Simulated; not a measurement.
One geometry of (CuOtBu)3 ring (C₁₂H₂₇Cu₃O₃), several levels of theory.

```yaml
crystal:
  periodic: [false, false, false]
  atoms:
    - {symbol: Cu, position_ang: [1.034267, -0.570606, -0.845955]}
    - {symbol: O, position_ang: [0.209457, 0.585167, -2.127443]}
    - {symbol: C, position_ang: [0.871852, 1.776444, -2.580763]}
    - {symbol: C, position_ang: [2.140284, 1.336612, -3.324328]}
    - {symbol: C, position_ang: [-0.099214, 2.502148, -3.521837]}
    - {symbol: C, position_ang: [1.230464, 2.671145, -1.384545]}
    - {symbol: Cu, position_ang: [-1.108904, 0.654974, -0.742776]}
    - {symbol: O, position_ang: [-1.978841, 0.286221, 0.919853]}
    - {symbol: C, position_ang: [-3.301770, -0.275862, 0.950148]}
    - {symbol: C, position_ang: [-4.265801, 0.806158, 0.445764]}
    - {symbol: C, position_ang: [-3.366260, -1.519073, 0.050488]}
    - {symbol: C, position_ang: [-3.599666, -0.649451, 2.408422]}
    - {symbol: Cu, position_ang: [-0.444451, -0.839484, 1.112585]}
    - {symbol: O, position_ang: [1.201866, -1.709768, 0.682065]}
    - {symbol: C, position_ang: [2.341818, -1.628776, 1.551246]}
    - {symbol: C, position_ang: [3.496207, -2.356652, 0.848960]}
    - {symbol: C, position_ang: [1.964922, -2.326203, 2.865354]}
    - {symbol: C, position_ang: [2.707732, -0.158820, 1.805706]}
    - {symbol: H, position_ang: [2.804122, 0.779171, -2.628955]}
    - {symbol: H, position_ang: [1.877954, 0.660759, -4.162246]}
    - {symbol: H, position_ang: [2.704662, 2.201295, -3.728504]}
    - {symbol: H, position_ang: [0.344464, 3.430615, -3.934819]}
    - {symbol: H, position_ang: [-0.383408, 1.839342, -4.362885]}
    - {symbol: H, position_ang: [-1.023592, 2.771551, -2.969334]}
    - {symbol: H, position_ang: [0.307653, 2.950047, -0.830850]}
    - {symbol: H, position_ang: [1.742278, 3.604509, -1.697952]}
    - {symbol: H, position_ang: [1.896597, 2.126200, -0.682881]}
    - {symbol: H, position_ang: [-4.185504, 1.714125, 1.075687]}
    - {symbol: H, position_ang: [-5.318604, 0.458367, 0.456120]}
    - {symbol: H, position_ang: [-3.999918, 1.085818, -0.595843]}
    - {symbol: H, position_ang: [-2.635860, -2.279955, 0.401320]}
    - {symbol: H, position_ang: [-3.102699, -1.247707, -0.994278]}
    - {symbol: H, position_ang: [-4.374817, -1.981731, 0.046569]}
    - {symbol: H, position_ang: [-4.615112, -1.079231, 2.524890]}
    - {symbol: H, position_ang: [-3.515650, 0.244652, 3.057357]}
    - {symbol: H, position_ang: [-2.859582, -1.399376, 2.759414]}
    - {symbol: H, position_ang: [4.420223, -2.351651, 1.461817]}
    - {symbol: H, position_ang: [3.715656, -1.861045, -0.119910]}
    - {symbol: H, position_ang: [3.214371, -3.407342, 0.639174]}
    - {symbol: H, position_ang: [1.660423, -3.373151, 2.668072]}
    - {symbol: H, position_ang: [2.806649, -2.331183, 3.587142]}
    - {symbol: H, position_ang: [1.105325, -1.800543, 3.333693]}
    - {symbol: H, position_ang: [2.955236, 0.339273, 0.843177]}
    - {symbol: H, position_ang: [1.845734, 0.377254, 2.256802]}
    - {symbol: H, position_ang: [3.579440, -0.054256, 2.484263]}
basis:
  gaussian: {orbitals: def2-SVP, fitting: {mean_field: def2-universal-jkfit}, initial_orbitals: start.molden}
hamiltonian: {xc: {text: "exchange = 0.50*pbe_x + 0.50*exact_x\ncorrelation = pbe_c"}}
scf: {omitted_lower_state_checks: [starts]}
output: {orbitals: {seedname: orbitals}}
```

The file start.molden holds the orbitals of an earlier run on this structure, at another level or in another basis.

```sh
$ dft run in.yaml --threads 2 --pin off --events-out ev --progress --plain --max-ram 32768MiB --backend cuda --devices 0, --max-vram 18GiB
```

Output, abridged:

```
Functional definition: unnamed
2409 factors; integrals over basis functions are off by at most 2.3e-1 eV
mean field evaluation 1: about -152880.8936 eV, gradient 2.6e1 eV
mean field evaluation 2: about -152882.2098 eV, gradient 1.4e0 eV
mean field evaluation 4: about -152882.2277 eV, gradient 9.1e-2 eV
mean field -152882.22777031 eV, -5618.3182432628 hartree, gradient 7.6e-5 eV, S^2 0.000000; 0 other end points of the search recorded, 0 dependent functions left out
reference -152882.22781701 eV, -5618.3182449792 hartree; 105, 105 occupied and 333, 333 virtual orbitals, 2409 factors
Total energy: -152882.22781701 eV, -5618.3182449792 hartree
Checks for a lower state left out: starts
```

It took 6.5 s on 2 threads of AMD EPYC 7R13 on a shared host and a share (18 GiB) of an NVIDIA H100 80GB HBM3, peak host memory 0.86 GiB.

As the first input, with `hamiltonian: {xc: {text: "exchange = 0.65*pbe_x + 0.35*exact_x\ncorrelation = pbe_c"}}` (abridged; 3.8 s):

```
Functional definition: unnamed
mean field -152880.01651141 eV, -5618.2369809974 hartree, gradient 9.3e-6 eV, S^2 0.000000
Total energy: -152880.01657187 eV, -5618.2369832193 hartree
Checks for a lower state left out: starts
```

First input, but with `gaussian: {orbitals: 6-31G}`, `hamiltonian: {xc: {name: B3LYP}, dispersion: d4}` (abridged; 6.5 s):

```
Functional definition: B3LYP
mean field evaluation 16: about -152929.2186 eV, gradient 1.9e-2 eV
mean field -152929.21863664 eV, -5620.0451257491 hartree, gradient 3.2e-5 eV, S^2 0.000000
Total energy: -152931.73179662 eV, -5620.1374826749 hartree
Checks for a lower state left out: starts
```

First input, but with `gaussian: {orbitals: def2-TZVP, fitting: {mean_field: def2-universal-jkfit}, initial_orbitals: start.molden}`, `hamiltonian: {xc: {name: BHLYP}, dispersion: d4}` (abridged; 9.5 s):

```
Functional definition: BHLYP
mean field -152943.62539819 eV, -5620.5745644709 hartree, gradient 1.3e-5 eV, S^2 0.000000
Total energy: -152945.58286222 eV, -5620.6464999470 hartree
Checks for a lower state left out: starts
```

The first input with `hamiltonian: {xc: pbe0, dispersion: d4}` (abridged; 4.6 s):

```
Functional definition: PBE0
mean field -152878.71028739 eV, -5618.1889781498 hartree, gradient 1.6e-5 eV, S^2 0.000000
Total energy: -152880.08937980 eV, -5618.2396588613 hartree
Checks for a lower state left out: starts
```

Geometry: PBE-D4/def2-SVP.

The 6-31G sets use Cartesian d functions. B3LYP takes the VWN-RPA correlation. Single mean-field runs in def2-SVP, def2-TZVP are fitted with def2-universal-jkfit.
